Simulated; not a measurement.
The gradient vanishes at this geometry of disilylmethane.

```xyz
11

Si     1.4294     0.7025     0.0160
C      0.2307    -0.7308    -0.1240
Si    -1.5715    -0.2526     0.0602
H      2.8344     0.2468    -0.1542
H      1.1363     1.7197    -1.0272
H      1.3030     1.3474     1.3490
H      0.4793    -1.4755     0.6404
H      0.3707    -1.2160    -1.0965
H     -1.9566     0.7125    -1.0024
H     -1.7988     0.3888     1.3815
H     -2.4569    -1.4427    -0.0426
```
Charge 0, spin multiplicity 1.

**Question.** A frequency calculation with r2SCAN/def2-TZVP, unrestricted follows. What does it show?

**Answer.** Minimum. Harmonic wavenumbers (cm⁻¹): 72, 148, 166, 453, 556, 566, 568, 767, 768, 824, 914, 947 (the lowest ones). No other multiplicity that converged ends lower. At this point <S²> = 0.00.
